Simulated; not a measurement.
Reactions of `[NH2][Hf]([NH2])([OH])[Cl]`.

Isolated molecules relaxed with PBE0-D4/def2-TZVP; ΔE leaves out vibrations. CCSD(T)/CBS is the MP2 limit (def2-TZVPP, def2-QZVPP) plus CCSD(T) − MP2 in def2-TZVPP, frozen cores. This one scheme is used for every species. Functionals use def2-TZVPP. def2 core potentials past Kr. For Hf, Sc outer-core shells are correlated without core-valence functions, which leaves a few kJ/mol of doubt a bond. Scalar relativity is left out up to krypton. One conformer a species, not always the lowest.

| reaction | CCSD(T)/CBS(def2) (kcal/mol) |
| --- | --- |
| `[NH2][Hf]([NH2])([OH])[Cl]` + H₂O → `[NH2][Hf]([NH2])([OH])[OH]` + HCl | 11.3 |
| `[NH2][Hf]([NH2])([OH])[Cl]` + H–F → `[NH2][Hf]([NH2])([F])[Cl]` + H₂O | -10.8 |
| `[NH2][Hf]([NH2])([OH])[Cl]` + HCl → `[NH2][Hf]([NH2])([Cl])[Cl]` + H₂O | -9.0 |
| `[NH2][Hf]([NH2])([OH])[Cl]` + `CNC` → `C[N](C)[Hf]([NH2])([OH])[Cl]` + NH₃ | ? |
| `[NH2][Hf]([NH2])([OH])[Cl]` + `[OH][Sc]([Cl])[Cl]` → `[NH2][Hf]([NH2])([Cl])[Cl]` + `[OH][Sc]([OH])[Cl]` | 1.2 |

(1) Fill in the missing values. (An estimate is asked.)

Largest T1 diagnostic: 0.015, for `[OH][Sc]([OH])[Cl]`.

Answers

(1) Computed: `[NH2][Hf]([NH2])([OH])[Cl]` + `CNC` → `C[N](C)[Hf]([NH2])([OH])[Cl]` + NH₃: -2.0 kcal/mol.

Wall times of runs on species here: PBE0-D4/def2-TZVP vibrational analysis (12 runs), 0.8 s to 3.7 min each. They ran on 2 to 4 threads of various AMD EPYC, Arm Neoverse and Intel Xeon processors (where recorded), plus one NVIDIA H100 GPU for one of the runs. Some shared hosts and GPUs; development build.
